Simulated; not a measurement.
Values are calculated unless marked as measured or tabulated.
The berkelium anion Bk- inside a hard spherical wall (all orbitals vanish at R), configuration held at [Rn] 5f10 7s2 and not refilled when levels cross. Level of theory: scalar-relativistic Kohn-Sham, PBE, spin-polarised, spherical densities, finite nucleus; open shells are filled with parallel spins first (spin-orbit coupling, left out, can overturn this in heavy ions); Fermi nuclear charge, rms radius 5.82 fm (estimated from 0.836 A^(1/3) + 0.57 fm) (a radial shooting solver on a logarithmic mesh with Libxc functionals). Eigenvalues in eV for spin up, with the zero of energy where the potential of the charges vanishes at infinity; a dash marks a level that is unbound or too diffuse for the functional's potential to be trusted. A positive occupied level is held by the wall or, in an anion where self-interaction has pushed it up, behind a barrier. The pressure on the wall is -dE/dV.

R (bohr) = 15: E (hartree) -32048.1831; kinetic (hartree) 38540.857; e(6s) -49.539; e(6p) -19.071; e(7s) -0.063; e(5f) 1.179; e(7p, empty) -; e(6d, empty) -; pressure (GPa) 0.0563
R (bohr) = 12: E (hartree) -32048.1665; kinetic (hartree) 38540.788; e(6s) -47.940; e(6p) -17.603; e(7s) 0.711; e(5f) 2.788; e(7p, empty) 2.840; e(6d, empty) 3.642; pressure (GPa) 0.106
R (bohr) = 4: E (hartree) -32046.8931; kinetic (hartree) 38545.470; e(6s) -34.283; e(6p) -5.005; e(7s) 19.941; e(5f) 16.746; e(7p, empty) 33.222; e(6d, empty) 19.441; pressure (GPa) 208
R (bohr) = 3.5: E (hartree) -32045.8315; kinetic (hartree) 38549.718; e(6s) -29.293; e(6p) -0.205; e(7s) 31.610; e(5f) 22.278; e(7p, empty) 49.810; e(6d, empty) 26.503; pressure (GPa) 585
R (bohr) = 3: E (hartree) -32043.3997; kinetic (hartree) 38559.260; e(6s) -20.738; e(6p) 8.795; e(7s) 54.730; e(5f) 32.090; e(7p, empty) 80.512; e(6d, empty) 39.639; pressure (GPa) 1920

Time and hardware: 5 timed runs behind this took 0.36 to 3 s of wall time each (median 0.4 s), on one thread (processor not recorded).
